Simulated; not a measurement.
The numbers below are computed, except where a source is named.
How relativity changes the ionisation of neutral curium ([Rn] 5f7 6d1 7s2) to Cm+ ([Rn] 5f7 7s2). Spin-unpolarised spherical Kohn-Sham, LDA (Slater exchange, Perdew-Wang correlation), point nucleus unless stated (finite: rms radius 5.8153 fm), a radial shooting solver on a logarithmic mesh with Libxc functionals. A level marked "c x" has the speed of light scaled by that factor and shares open shells by 2j + 1; other Dirac levels either fill j = l - 1/2 first or share by 2j + 1.

| level | E(Cm) (hartree) | E(Cm+) (hartree) | IE (eV) | HOMO | <r> HOMO (bohr) |
|---|---|---|---|---|---|
| non-rel. | -28386.3697 | -28386.1013 | 7.306 | 7s | 4.464 |
| scalar-rel. | -31210.3775 | -31210.1784 | 5.416 | 6d | 3.170 |
| scalar-rel., finite nucleus | -31184.0698 | -31183.8704 | 5.427 | 6d | 3.168 |
| Dirac, 2j+1 shares | -31350.9015 | -31350.7017 | 5.437 | 6d5/2 | 3.286 |
| Dirac, low j first | -31351.0674 | -31350.8563 | 5.746 | 6d3/2 | 3.056 |
| Dirac, 2j+1 shares, finite nucleus | -31323.9839 | -31323.7837 | 5.448 | 6d5/2 | 3.284 |
| Dirac, c x 3 | -28640.8275 | -28640.5665 | 7.101 | 6d5/2 | 2.870 |
| Dirac, c x 10 | -28408.7471 | -28408.4793 | 7.287 | 7s1/2 | 4.458 |
| Dirac, c x 100 | -28386.5930 | -28386.3245 | 7.306 | 7s1/2 | 4.463 |

NIST Atomic Spectra Database: 5.992 eV (measured). The relativistic part of the total energy of Cm is -2938 hartree (Dirac, 2j+1 shares, finite nucleus), 10 % of the non-relativistic value. Spin polarisation and multiplet splitting of open shells are left out at every level.

Beside tabulated values, note that relativity, absent from the non-relativistic runs, is large for the heavy elements, and spin-unpolarised runs miss the spin-polarisation part of the exchange energy of open shells, and scalar-relativistic runs lack spin-orbit coupling.

Cost: 18 timed runs behind this took 0.14 to 0.26 s of wall time each (median 0.23 s), on one thread (processor not recorded).
